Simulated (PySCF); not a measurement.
F2H, charge -1, multiplicity 1. Atoms are numbered in the order given.

```xyz
3

F      0.0000     0.0000     1.1504
H      0.0000     0.0000     0.0000
F      0.0000     0.0000    -1.1504
```
Charge -1, spin multiplicity 1.

Geometry optimised at B3LYP-D3(BJ)/def2-TZVPD.

Computed with CAM-B3LYP/def2-TZVPD run with PySCF.

The molecule is in vacuum.

The total energy is -200.42056 hartree, the point group is D∞h and the highest occupied level is -4.58 eV. The lowest empty level is 6.26 eV. The orbital gap is 10.84 eV and the dipole moment about the centre of nuclear charge is 0.00 D. The mean static polarisability comes out as 16.1 bohr³ (2.39 Å³). The polarisability, principal values is 14.1, 14.1, 20.1 bohr³.
